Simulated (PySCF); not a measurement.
## Computed structure and properties of [Y(ox)]+

System: [Y(ox)]+ (singlet); start: template (C2v). Method: PySCF 2.14.0, RKS PBE0, Y def2-SVP with ECP28, O def2-SVP, C def2-SVP; non-relativistic Hamiltonian with scalar-relativistic core potentials where named; density fitting; no spin-orbit coupling.

Input of the relaxation:

```python
mol = gto.M(atom='''
Y      0.00000     0.00000    -1.55662
O      1.33000    -0.00000     0.44118
O     -1.33000     0.00000     0.44118
C      0.78000    -0.00000     1.59118
C     -0.78000     0.00000     1.59118
O      1.35000    -0.00000     2.69118
O     -1.35000     0.00000     2.69118''',
    basis={'Y': 'def2-SVP', 'O': 'def2-SVP', 'C': 'def2-SVP'},
    ecp={'Y': 'def2-SVP'},
    charge=1, spin=0)
mf = dft.RKS(mol, xc='PBE0')
mf.grids.atom_grid = (50, 194)
mf = mf.density_fit()  # fitting sets: Y def2-universal-JKFIT, O def2-universal-JKFIT, C def2-universal-JKFIT
mf.conv_tol = 1e-08; mf.max_cycle = 55
mf.kernel(dm0)  # dm0: converged density of the start geometry
# quasi-Newton relaxation in Cartesian coordinates to a largest gradient under 0.00045 Eh/bohr, steps kept in the point group
```

Run from Python with OMP_NUM_THREADS=2; the lines above give its settings. Where DIIS fails, smearing, a level shift and second-order steps follow.
It took 38 s on 2 threads of Arm Neoverse V2, on a shared host, from the converged density of the start.

Course of the relaxation:

```csv
step,energy above end (eV),largest force component within the symmetry (eV/Å)
0,2.9856,6.840
1,1.3405,6.517
2,0.1939,2.487
3,0.0518,1.428
4,0.0060,0.411
5,0.0004,0.117
6,0.0000,0.042
7,0.0000,0.003
```

Relaxed geometry (C2v):

```xyz
7

Y     0.0000    0.0000   -1.1976
O     1.2506    0.0000    0.3299
O    -1.2506    0.0000    0.3299
C     0.7845    0.0000    1.6223
C    -0.7845    0.0000    1.6223
O     1.4500    0.0000    2.5919
O    -1.4500    0.0000    2.5919
```

| contact | Å |
| --- | --- |
| Y1–O2 (ox) | 1.974 |

On the finer grid (75, 302):

| Item | Value |
| --- | --- |
| HOMO | -12.15 eV |
| LUMO | -8.06 eV |
| Dipole about the centre of mass | 13.12 D |
| Set of Mulliken populations of Y1 outside the core potential | s 2.14, p 6.12, d 1.18, f 0.12 |
| D3(BJ) dispersion energy (not in the energies) | -0.152 eV |

| atom | Mulliken (e) | Löwdin (e) | spin (e) |
| --- | --- | --- | --- |
| Y1 | 1.44 | 1.02 | 0.00 |
| O2 | -0.41 | -0.10 | 0.00 |
| O3 | -0.41 | -0.10 | 0.00 |
| C4 | 0.27 | 0.10 | 0.00 |
| C5 | 0.27 | 0.10 | 0.00 |
| O6 | -0.07 | -0.01 | 0.00 |
| O7 | -0.07 | -0.01 | 0.00 |

On the grid (50, 194), as all that follows. Harmonic modes: a minimum; lowest 97 cm⁻¹ (negative: unstable), highest 1984 cm⁻¹, zero-point energy 0.724 eV.

Rigid scan of ox along the line from its metal:

distance to the donors' midpoint (Å), energy (eV) and a bar:
```
     1.23      2.066 ##########################
     1.33      0.851 ###########
     1.43      0.196 ###
     1.53      0.000 
     1.63      0.165 ##
     1.73      0.599 ########
     1.83      1.218 ################
     1.98      2.351 ##############################
```

One start shape was tried, so this needn't be the lowest isomer.
